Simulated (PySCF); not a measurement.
Trends in electronic spectra. Theory: TDDFT PBE0/def2-SVPD, vertical, gas phase, core orbitals frozen in the response, def2 core potentials past Kr in PySCF. Geometries: PBE0-D3(BJ)/def2-SVP; one conformer of each isolated species. Triplets are in the Tamm–Dancoff approximation. Atoms past krypton carry core potentials; spin–orbit coupling is left out. Ions are computed without counter-ions or solvent.

Task: Rank by computed lowest singlet excitation energy, lowest first.
A. `C=CC1=CC=CCC=C1`
B. `CC(CN)CN`
C. `O=C=[N][W-](<-[C-]#[O+])(<-[C-]#[O+])(<-[C-]#[O+])(<-[C-]#[O+])<-[C-]#[O+]`
D. `C([As](CC#N)C)C`
E. `CC(=C)c1ccccn1`
F. `C=C(C)/C=C/C1=CC1=C`
G. `C=Cc1ccccc1C`
H. `ClB(Cl)[C@@H]1BCCCC1`

Result: C (2.86 eV), F (3.10 eV), A (4.25 eV), E (4.52 eV), G (4.81 eV), H (5.14 eV), D (6.00 eV), B (6.22 eV).

| SMILES | S1 (eV) | T1 (eV) | f (S1) | gap (eV) | HOMO (eV) | first f ≥ 0.01 (nm) | S1 mainly |
| --- | --- | --- | --- | --- | --- | --- | --- |
| O=C=[N][W-](<-[C-]#[O+])(<-[C-]#[O+])(<-[C-]#[O+])(<-[C-]#[O+])<-[C-]#[O+] | 2.86 | 2.42 | 0.013 | 3.98 | -2.37 | 434 | H-1/H→L (≥91%) |
| C=C(C)/C=C/C1=CC1=C | 3.10 | 1.99 | 0.211 | 3.68 | -5.65 | 400 | H→L (96%) |
| C=CC1=CC=CCC=C1 | 4.25 | – | 0.276 | 4.77 | -6.18 | 292 | H→L (92%) |
| C=C(C)c1ccccn1 | 4.52 | 3.17 | 0.001 | 5.47 | -6.77 | 251 | H-1→L (98%) |
| C=Cc1ccccc1C | 4.81 | 3.20 | 0.086 | 5.49 | -6.55 | 258 | H-1→L (40%) |
| ClB(Cl)[C@@H]1BCCCC1 | 5.14 | 4.62 | 0.032 | 6.48 | -8.14 | 241 | H→L (95%) |
| CC[As](C)CC#N | 6.00 | – | 0.085 | 7.13 | -7.16 | 207 | H→L (97%) |
| CC(CN)CN | 6.22 | 5.95 | 0.023 | 7.45 | -6.77 | 199 | H→L (73%) |

H and L stand for HOMO and LUMO; a dash means that no computed state gives the value. A slash joins orbitals within 0.01 eV of each other, whose weights are summed (≥ marks a lower bound).

- `O=C=[N][W-](<-[C-]#[O+])(<-[C-]#[O+])(<-[C-]#[O+])(<-[C-]#[O+])<-[C-]#[O+]`: for S1 the Löwdin share of tungsten is 32% in HOMO and at most 12% in LUMO.
- `C=C(C)/C=C/C1=CC1=C`: Löwdin shares by element: HOMO carbon 76% or more (atoms not listed hold the other 24%); LUMO carbon 65% or more (atoms not listed hold the other 35%).
- `C=CC1=CC=CCC=C1`: Löwdin shares by element: HOMO carbon 58% or more (atoms not listed hold the other 42%); LUMO carbon 60% or more (atoms not listed hold the other 40%).
- `C=C(C)c1ccccn1`: Löwdin shares by element: HOMO carbon 65% or more (atoms not listed hold the other 35%); LUMO carbon 59% or more (atoms not listed hold the other 41%).
- `C=Cc1ccccc1C`: Löwdin shares by element: HOMO carbon 62% or more (atoms not listed hold the other 38%); LUMO carbon 60% or more (atoms not listed hold the other 40%).
- `ClB(Cl)[C@@H]1BCCCC1`: Löwdin shares by element: HOMO carbon 39% or more, boron 15% or more (atoms not listed hold the other 45%); LUMO boron 46%, carbon 14% or more, chlorine 11% or more (atoms not listed hold the other 29%).
- `CC[As](C)CC#N`: Löwdin shares by element: HOMO arsenic 58%, carbon 31% or more; LUMO arsenic 34%, carbon 25% or more, nitrogen 11% (atoms not listed hold the other 30%).
- `CC(CN)CN`: Löwdin shares by element: HOMO nitrogen 63%, carbon 17% or more (atoms not listed hold the other 20%); LUMO carbon 19% or more, hydrogen 16% or more (atoms not listed hold the other 64%).

Run times: 8 timed runs behind this (TDDFT PBE0/def2-SVPD; inputs of 14 to 19 atoms) needed 79 s to 16 min of wall time each (median 2.9 min), on one thread of Arm Neoverse N1 or Intel Xeon Platinum 8259CL (where recorded). Some hosts were shared with other jobs.
